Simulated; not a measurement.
## Which method gave which barrier?

Saddle point of CH6BBrO, closed shell (BH₂Br ([BH2][Br]) + CH₄O ([CH3][OH]) → CH₅BO ([BH2][O][CH3]) + HBr; bonds formed: Br2–H5; dative contacts that become bonds: B1–O6; bonds broken: B1–Br2, H5–O6), PBE0-D4/def2-TZVP structure:

| atom | x (Å) | y (Å) | z (Å) |
| --- | --- | --- | --- |
| B1 | -1.1057 | 0.1706 | -0.5727 |
| Br2 | 0.6496 | 0.1507 | -2.4076 |
| H3 | -1.7927 | 1.0116 | -1.0511 |
| H4 | -1.4269 | -0.9677 | -0.4251 |
| H5 | 0.6252 | 0.7162 | -0.8557 |
| O6 | -0.0155 | 0.6681 | 0.2436 |
| C7 | 0.6436 | -0.2681 | 1.1044 |
| H8 | 1.4259 | 0.2692 | 1.6375 |
| H9 | -0.0801 | -0.6706 | 1.8119 |
| H10 | 1.0765 | -1.0800 | 0.5148 |

Computed with an electronic-structure code (basis: def2-TZVPP, with def2-QZVPP for the basis limit); correlated methods freeze the cores. Filled d shells of the heavier atoms are correlated. The def2 sets are not built for correlating such inner shells, so the correlated values are less sure here. Extrapolation: Hartree–Fock as exp(−7.88 √X), correlation as X^−2.97. Four methods, as single points on the PBE0-D4 structures, gave these electronic barriers from the start structure: 14.21, 16.57, 20.77, 24.67 kcal/mol.

Q: The methods were, in alphabetical order, BHLYP-D4, HF, r2SCAN-D4, SPW92. Which gave which? (A judgement: the text doesn't fix the answer.)

A: The calculation gives: SPW92 14.21; r2SCAN-D4 16.57; BHLYP-D4 20.77; HF 24.67 kcal/mol. For comparison, CCSD(T) at an estimated basis limit (MP2 extrapolated from triple and quadruple zeta, plus CCSD(T) − MP2 in triple zeta) gives 20.02 kcal/mol.

The T1 diagnostic stays at or below 0.011.

The step is the kind of ligand exchange by which a precursor binds to a hydroxyl group, or is hydrolysed, in atomic layer deposition of oxides.

Labels in which every atom is bracketed show which atoms are joined, not bond orders.

For scale, one of the runs: CCSD(T)/def2-TZVPP, 225 basis functions (an equivalent command: `dft run in.yaml --threads 4`). Time: 110 s of wall clock on 4 CPU threads; the host was shared. Peak host memory: 3.9 GiB.
